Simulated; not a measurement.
```yaml
crystal:
  periodic: [false, false, false]
  atoms:
    - {symbol: F, position_ang: [-1.146119, 0.566789, 0.719600]}
    - {symbol: Ge, position_ang: [-0.380397, 0.208429, 0.127391]}
    - {symbol: O, position_ang: [-0.660886, -0.702517, -0.327270]}
    - {symbol: Si, position_ang: [-0.407019, -1.926698, -0.091831]}
    - {symbol: O, position_ang: [-0.081419, 0.901392, -0.725437]}
    - {symbol: Si, position_ang: [-0.113043, 1.055310, -1.880460]}
    - {symbol: O, position_ang: [0.520494, 0.081632, 0.923370]}
    - {symbol: Si, position_ang: [0.804133, 0.580447, 1.829836]}
    - {symbol: H, position_ang: [0.446094, -2.173696, -0.235411]}
    - {symbol: H, position_ang: [-1.089108, -2.495404, -0.616434]}
    - {symbol: H, position_ang: [-0.707848, -2.096467, 0.764275]}
    - {symbol: H, position_ang: [0.447875, 0.321523, -2.252965]}
    - {symbol: H, position_ang: [0.183673, 1.707778, -2.180558]}
    - {symbol: H, position_ang: [-1.076752, 0.757740, -1.911411]}
    - {symbol: H, position_ang: [0.801242, 1.456482, 1.454508]}
    - {symbol: H, position_ang: [0.389482, 0.371674, 2.696626]}
    - {symbol: H, position_ang: [1.950250, 0.393321, 1.624207]}
basis:
  gaussian: {orbitals: cc-pVTZ}
total_charge: -1
magnetization: {spin_polarized: true, initial_magnetization: 1}
hamiltonian: {xc: {name: wPBEh}}
output: {forces: true}
```

```sh
$ dft run in.yaml --threads 4 --pin off --events-out ev --progress --plain --max-ram 66560MiB --backend cuda --devices 0, --max-vram 37GiB
```

Shortened log:

```
Functional definition: wPBEh
2453 factors; their error is unknown
137 factors; integrals over basis functions are off by at most 2.5e-7 eV
mean field evaluation 1: about -88904.0056 eV, gradient 1.0e2 eV
mean field evaluation 2: about -88848.6764 eV, gradient 1.6e2 eV
mean field evaluation 4: about -88931.8689 eV, gradient 1.0e1 eV
mean field evaluation 8: about -88932.0851 eV, gradient 1.4e-1 eV
mean field evaluation 16: about -88932.4362 eV, gradient 2.2e-3 eV
mean field -88932.43617679 eV, -3268.2067489266 hartree, gradient 2.1e-5 eV, S^2 0.751022; 8 other end points of the search recorded, 0 dependent functions left out
reference -88932.43623062 eV, -3268.2067509051 hartree; 59, 58 occupied and 332, 333 virtual orbitals, 2453 factors
Total energy: -88932.43623062 eV, -3268.2067509051 hartree
Atom 0 at    -1.146119     0.566789     0.719600 Å, force  -165.752996    78.701231   126.314474 eV/Å
Atom 1 at    -0.380397     0.208429     0.127391 Å, force   108.445582    19.411528   -12.903660 eV/Å
Atom 2 at    -0.660886    -0.702517    -0.327270 Å, force   -55.282994  -131.182406   -85.590598 eV/Å
Atom 3 at    -0.407019    -1.926698    -0.091831 Å, force    -9.681145    -3.881178   -13.196816 eV/Å
Atom 4 at    -0.081419     0.901392    -0.725437 Å, force    37.042162    71.616249   -27.581729 eV/Å
Atom 5 at    -0.113043     1.055310    -1.880460 Å, force   -20.848309   -28.840043   -21.263839 eV/Å
Atom 6 at     0.520494     0.081632     0.923370 Å, force    35.896847   -62.365929   -30.376035 eV/Å
Atom 7 at     0.804133     0.580447     1.829836 Å, force    36.615921    26.028266    76.669263 eV/Å
Atom 8 at     0.446094    -2.173696    -0.235411 Å, force    43.835769   -12.912700    -7.267792 eV/Å
Atom 9 at    -1.089108    -2.495404    -0.616434 Å, force   -16.002950   -14.856330   -13.197720 eV/Å
Atom 10 at    -0.707848    -2.096467     0.764275 Å, force   -12.485872    -8.182216    39.164418 eV/Å
Atom 11 at     0.447875     0.321523    -2.252965 Å, force    16.584278   -21.960236   -12.782321 eV/Å
Atom 12 at     0.183673     1.707778    -2.180558 Å, force    29.221369    67.458367   -31.761376 eV/Å
Atom 13 at    -1.076752     0.757740    -1.911411 Å, force   -27.773409    -7.110568    -4.822810 eV/Å
Atom 14 at     0.801242     1.456482     1.454508 Å, force    -0.430176    35.702565   -10.470298 eV/Å
Atom 15 at     0.389482     0.371674     2.696626 Å, force   -13.032071    -6.334155    27.871782 eV/Å
Atom 16 at     1.950250     0.393321     1.624207 Å, force    13.647991    -1.292444     1.195057 eV/Å
Dipole moment:    -0.517863     0.060057     0.209470 e Å
```

**Question.** Something in this input is off. What?

**Answer.** The geometry is squeezed to about two thirds of its size. The run converged. The result belongs to that input, not to the molecule as meant.
